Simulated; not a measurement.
Reactions of C6H14O, SMILES `CCOC(C)(C)C`.

Calculated with an electronic-structure code (gas phase, PBE0-D4/def2-TZVP geometries, no zero-point term in ΔE). CBS: MP2 limit from def2 TZ/QZ plus the TZ coupled-cluster correction, frozen cores. This one scheme is used for every species. Open shells (•) are unrestricted, without spin–orbit coupling. For Ge outer-core shells are correlated without core-valence functions, which leaves a few kJ/mol of doubt a bond. Scalar relativity is left out up to krypton. Each species was taken in one conformer, which may not be the lowest.

(1) Order these by ΔE at CCSD(T)/CBS, lowest first. (Estimate.)
A. `CCOC(C)(C)C` → `CC(C)C(C)(C)O`
B. `CCOC(C)(C)C` + `CCS` → `CCSC(C)(C)C` + ethanol
C. `CCOC(C)(C)C` + `F[SiH2][AlH2]` → `CC[SiH](F)[AlH2]` + tert-butanol
D. `CCOC(C)(C)C` + `O[SiH2][GeH3]` → `CO[SiH2][GeH3]` + `COC(C)(C)C`
E. `CCOC(C)(C)C` → `C[C](C)C`• + `CC[O]`•
F. `CCOC(C)(C)C` + `C#CCO` → `C#CCOCC` + tert-butanol
G. `CCOC(C)(C)C` → `CC(C)CC(C)O`

Largest T1 diagnostic: 0.018, for `CC[O]`•.

Answers

(1) C (-73.6 kJ/mol), A (-37.2 kJ/mol), G (-28.3 kJ/mol), B (-20.0 kJ/mol), F (-10.5 kJ/mol), D (+67.4 kJ/mol), E (+386.1 kJ/mol).

Wall times of runs on species here: PBE0-D4/def2-TZVP vibrational analysis (9 runs), 42 s to 3.3 min each. They ran on 2 to 4 threads of various Arm Neoverse and Intel Xeon processors (where recorded). Some shared hosts; development build.
